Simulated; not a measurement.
Program: an electronic-structure code. Geometries: PBE0-D4/def2-TZVP. ΔE: electronic, gas phase. CCSD(T)/CBS is the MP2 limit (def2-TZVPP, def2-QZVPP) plus CCSD(T) − MP2 in def2-TZVPP, frozen cores. Functionals use def2-TZVPP. B3LYP here is the variant with VWN-RPA as its local correlation; programs differ in this. For Ge, Se outer-core shells are correlated without core-valence functions, which leaves a few kJ/mol of doubt a bond. Scalar relativity is left out up to krypton. Each species was taken in one conformer, which may not be the lowest.

Reaction (formal exchange of groups at the Se–Ge bond): `C[O][GeH]([CH3])[SeH]` + `C[SiH2]N` → `N[SiH2]C[SeH]` + `C[O][GeH2][CH3]`

`C[O][GeH]([CH3])[SeH]`:

Cartesian coordinates in Å:
```
C -1.549 0.701 1.023
O -0.234 1.197 0.976
Ge 1.053 0.204 0.253
C 0.709 -0.063 -1.643
Se 1.186 -1.889 1.342
H -1.606 -0.259 1.551
H -2.163 1.425 1.564
H -1.981 0.573 0.021
H 2.330 0.985 0.580
H -0.211 -0.631 -1.783
H 0.607 0.906 -2.134
H 1.535 -0.612 -2.095
H 0.325 -2.537 0.345
```

`C[SiH2]N`:

```xyz
10

C    -0.203    1.330    0.384
Si    0.365   -0.184   -0.558
N    -0.120   -1.707    0.078
H     0.157    2.242   -0.102
H     0.177    1.323    1.409
H    -1.294    1.381    0.428
H     1.854   -0.183   -0.594
H    -0.173   -0.103   -1.944
H     0.308   -2.076    0.912
H    -1.071   -2.022   -0.011
```

`N[SiH2]C[SeH]`:

```xyz
11

N    -1.073   -0.516    1.261
Si    0.507   -0.153    0.705
C     0.360    1.001   -0.761
Se   -0.667    0.128   -2.186
H    -1.739   -0.910    0.615
H    -1.212   -0.861    2.196
H     1.322   -1.317    0.236
H     1.232    0.482    1.840
H    -0.231    1.879   -0.493
H     1.317    1.335   -1.162
H     0.184   -1.070   -2.250
```

`C[O][GeH2][CH3]`:

```xyz
12

C     1.615    1.388   -0.368
O     0.279    0.971   -0.258
Ge   -0.045   -0.726    0.186
C    -1.975   -0.870    0.237
H     1.623    2.445   -0.643
H     2.161    0.831   -1.142
H     2.163    1.280    0.579
H     0.603   -1.635   -0.883
H     0.621   -1.000    1.554
H    -2.389   -0.624   -0.741
H    -2.277   -1.884    0.504
H    -2.377   -0.176    0.976
```

```json
{"level": "PBE-D4", "ΔE (kcal/mol)": "27.2", "difference from CCSD(T)/CBS": "0.3"}
{"level": "PBE0-D4", "ΔE (kcal/mol)": "27.7", "difference from CCSD(T)/CBS": "0.8"}
{"level": "B3LYP-D4", "ΔE (kcal/mol)": "27.5", "difference from CCSD(T)/CBS": "0.6"}
{"level": "ωB97M-V", "ΔE (kcal/mol)": "27.1", "difference from CCSD(T)/CBS": "0.2"}
{"level": "B2PLYP", "ΔE (kcal/mol)": "27.4", "difference from CCSD(T)/CBS": "0.5"}
{"level": "PBE", "ΔE (kcal/mol)": "27.2", "difference from CCSD(T)/CBS": "0.3"}
{"level": "r2SCAN", "ΔE (kcal/mol)": "28.0", "difference from CCSD(T)/CBS": "1.1"}
{"level": "B3LYP", "ΔE (kcal/mol)": "27.4", "difference from CCSD(T)/CBS": "0.5"}
{"level": "HF/def2-TZVPP", "ΔE (kcal/mol)": "27.7", "difference from CCSD(T)/CBS": "0.8"}
{"level": "CCSD/def2-TZVPP", "ΔE (kcal/mol)": "26.6", "difference from CCSD(T)/CBS": "-0.3"}
{"level": "HF/def2-QZVPP", "ΔE (kcal/mol)": "27.6", "difference from CCSD(T)/CBS": "0.7"}
{"level": "MP2/def2-QZVPP", "ΔE (kcal/mol)": "27.5", "difference from CCSD(T)/CBS": "0.6"}
{"level": "SCS-MP2/def2-QZVPP", "ΔE (kcal/mol)": "26.6", "difference from CCSD(T)/CBS": "-0.3"}
{"level": "HF/CBS(def2)", "ΔE (kcal/mol)": "27.5", "difference from CCSD(T)/CBS": "0.6"}
{"level": "MP2/CBS(def2)", "ΔE (kcal/mol)": "27.6", "difference from CCSD(T)/CBS": "0.7"}
{"level": "CCSD/CBS(def2)", "ΔE (kcal/mol)": "26.9", "difference from CCSD(T)/CBS": "0.0"}
{"level": "CCSD(T)/CBS", "ΔE (kcal/mol)": "26.9", "difference from CCSD(T)/CBS": "0"}
```

Largest T1 diagnostic among the species: 0.011.

CCSD(T)/CBS has its own doubt, a few kJ/mol and more with outer-core shells, so smaller differences from it don't rank the levels.

Wall-clock times of runs on species here (10 to 13 atoms): PBE-D4/def2-TZVPP single point (4 runs), 1.6 to 12 s each on 2 to 4 threads, plus one NVIDIA H100 GPU for one of the runs; B3LYP-D4/def2-TZVPP single point (4 runs), 2.7 to 13 s each on 2 to 4 threads, plus one NVIDIA H100 GPU for one of the runs; B97M-V/def2-TZVPP single point (2 runs), 4.4 to 10 s each on 2 to 4 threads; MP2/def2-QZVPP single point (4 runs), 16 to 28 s each on 2 to 4 threads, plus one NVIDIA H100 GPU for one of the runs; PBE0-D4/def2-TZVP relaxation (4 runs), 12 to 52 s each on 2 to 4 threads, plus one NVIDIA H100 GPU for one of the runs; PBE0-D4/def2-TZVP vibrational analysis (2 runs), 90 to 96 s each on 2 to 4 threads. They ran on various AMD EPYC, Arm Neoverse and Intel Xeon processors (where recorded). Some hosts and some GPUs were shared with other jobs. The program was a development build.
